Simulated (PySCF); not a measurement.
# NMR parameters of Sn(NCO)H3

Sn(NCO)H3, CH3NOSn.

Geometry:
| atom | x (Å) | y (Å) | z (Å) |
| --- | --- | --- | --- |
| Sn1 | -0.004 | -0.002 | -1.176 |
| N2 | -0.009 | 0.020 | 0.843 |
| C3 | 0.006 | 0.006 | 2.039 |
| O4 | 0.017 | -0.005 | 3.212 |
| H5 | 1.638 | -0.003 | -1.639 |
| H6 | -0.827 | 1.414 | -1.654 |
| H7 | -0.821 | -1.430 | -1.626 |

GIAO calculations in PySCF 2.14.0 with density-fitted response routines on the PBE0-D3(BJ)/def2-SVP structure: isolated species, scalar relativity only through the core potential, equivalent atoms averaged; basis pcSseg-1 (def2-TZVP on Sn).

Question: Give the isotropic shieldings (ppm) with B3LYP, PBE0.

Answer: 
```
             atoms                         environment  B3LYP   PBE0
                O4                     carbonyl oxygen  202.2  203.8
                N2             heterocumulene nitrogen  241.4  244.0
                C3  central carbon of a heterocumulene   50.2   54.2
          H5/H6/H7        hydrogen on a Sn bonded to N  25.90  25.74
HOMO–LUMO gap (eV)                                   –   7.02   7.53
```

Question: And the chemical shifts, against references computed in the same way?

Answer: 
```
   atoms  nucleus, reference  B3LYP   PBE0
      O4       $^{17}$O, H2O  131.8  130.7
      N2       $^{15}$N, NH3   22.1   21.7
      C3       $^{13}$C, TMS  129.1  130.2
H5/H6/H7        $^{1}$H, TMS   5.48   5.52
```

Question: Which part of the shielding of O4 depends on the functional?

Answer: Diamagnetic: B3LYP 401, PBE0 400 ppm; paramagnetic: B3LYP -199, PBE0 -196 ppm.

Sn is described by an effective core potential, so it has no shielding of its own here; spin–orbit effects on the atoms bonded to it, which can be large, are absent, and the values of these neighbours are rough. Experimental scales use liquid or dissolved standards, which lie at an offset from isolated NH3 (liquid NH3: subtract about 20 ppm) and H2O (liquid H2O: subtract about 36 ppm).

Wall times with 7 atoms in the input: B3LYP/pcSseg-1 Sn:def2-TZVP NMR shielding, 6.3 s; PBE0/pcSseg-1 Sn:def2-TZVP NMR shielding, 6.4 s. They ran on one thread (processor not recorded). The times give a sense of scale, and aren't a controlled comparison.
